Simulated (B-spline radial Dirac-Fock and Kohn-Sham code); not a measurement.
## Scattering functions of Sg⁴⁺

System: Sg⁴⁺, configuration 1s2 2s2 2p6 3s2 3p6 3d10 4s2 4p6 4d10 4f14 5s2 5p6 5d10 5f14 6s2 6p6 6d2 (predicted ground configuration).

Calculated with a radial finite-basis atomic code, using Dirac-Fock densities. f₀ is the Fourier transform of the spherical electron density, S the Waller-Hartree incoherent function, and s = sin θ/λ.

```csv
s (Å⁻¹),f₀,S
0,102.000,0.000
0.05,101.168,0.859
0.1,98.802,3.118
0.15,95.242,6.092
0.2,90.914,9.199
0.25,86.219,12.163
0.3,81.468,14.937
0.35,76.867,17.563
0.4,72.534,20.077
0.45,68.527,22.491
0.5,64.857,24.802
0.6,58.478,29.108
0.7,53.197,33.057
0.8,48.788,36.727
0.9,45.063,40.137
1,41.874,43.299
1.1,39.102,46.247
1.2,36.652,49.016
1.4,32.422,54.022
1.6,28.774,58.229
1.8,25.539,61.660
2,22.693,64.514
2.5,17.409,70.351
3,14.398,75.281
3.5,12.597,79.444
4,11.167,82.775
5,8.556,87.431
6,6.607,90.551
```

f₀ starts at the number of electrons, 102, and has fallen to half at s ≈ 0.75 Å⁻¹. The sum of ⟨r²⟩ over the electrons is 45.78 bohr².
